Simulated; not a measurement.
Values are calculated unless marked as measured or tabulated.
Xe I, 54 electrons, occupied as [Xe].

Code: a radial shooting solver on a logarithmic mesh with Libxc functionals. Model: Dirac Kohn-Sham, PBE, spin-unpolarised, spherical densities, point nucleus.

Energy parts (eV):
| part | energy |
|---|---|
| total | -202732.175 |
| kinetic | 215393.216 |
| electron-nucleus | -492973.028 |
| Hartree | 79942.044 |
| exchange-correlation | -5094.407 |

Orbitals (lengths in bohr, moments of r in powers of bohr; <r^-3> diverges for s and p1/2):
| orbital | occ. | eigenvalue (eV) | <r^4> | <r^-3> | <1/r> | small-component weight |
|---|---|---|---|---|---|---|
| 1s1/2 | 2 | -34347.21 | 2.434e-06 | - | 58.12 | 3.96e-02 |
| 2s1/2 | 2 | -5343.509 | 0.0004111 | - | 13.59 | 8.50e-03 |
| 2p1/2 | 2 | -5020.033 | 0.0002618 | - | 13.57 | 8.53e-03 |
| 2p3/2 | 4 | -4695.398 | 0.0003164 | 5569 | 12.47 | 8.08e-03 |
| 3s1/2 | 2 | -1092.983 | 0.01748 | - | 4.859 | 2.54e-03 |
| 3p1/2 | 2 | -958.5882 | 0.01659 | - | 4.770 | 2.48e-03 |
| 3p3/2 | 4 | -896.9284 | 0.01919 | 1082 | 4.499 | 2.36e-03 |
| 3d3/2 | 4 | -660.5630 | 0.01543 | 174.0 | 4.355 | 2.24e-03 |
| 3d5/2 | 6 | -647.5329 | 0.01615 | 160.4 | 4.285 | 2.20e-03 |
| 4s1/2 | 2 | -197.2415 | 0.4944 | - | 1.967 | 7.38e-04 |
| 4p1/2 | 2 | -149.6752 | 0.6090 | - | 1.858 | 6.75e-04 |
| 4p3/2 | 4 | -137.3826 | 0.7055 | 216.1 | 1.770 | 6.36e-04 |
| 4d3/2 | 4 | -60.4896 | 1.330 | 27.09 | 1.526 | 4.94e-04 |
| 4d5/2 | 6 | -58.5050 | 1.400 | 24.73 | 1.504 | 4.84e-04 |
| 5s1/2 | 2 | -19.7155 | 23.86 | - | 0.7049 | 1.31e-04 |
| 5p1/2 | 2 | -9.0858 | 55.81 | - | 0.5839 | 9.05e-05 |
| 5p3/2 | 4 | -7.8545 | 69.84 | 21.21 | 0.5516 | 8.16e-05 |

The highest occupied level is 5p3/2 at -7.855 eV. For comparison, the ionisation energy in NIST's Atomic Spectra Database is 12.130 eV (measured). In exact Kohn-Sham theory the highest level is minus the ionisation energy, but local and semilocal functionals leave it too shallow, through self-interaction and a potential that decays too fast; potentials with the right tail come closer. The density falls to 0.001 e/bohr^3 at r = 4.41 bohr.

Timing: the run behind this took 0.12 s on one thread of Arm Neoverse V2. The host was shared, so the time is rough.
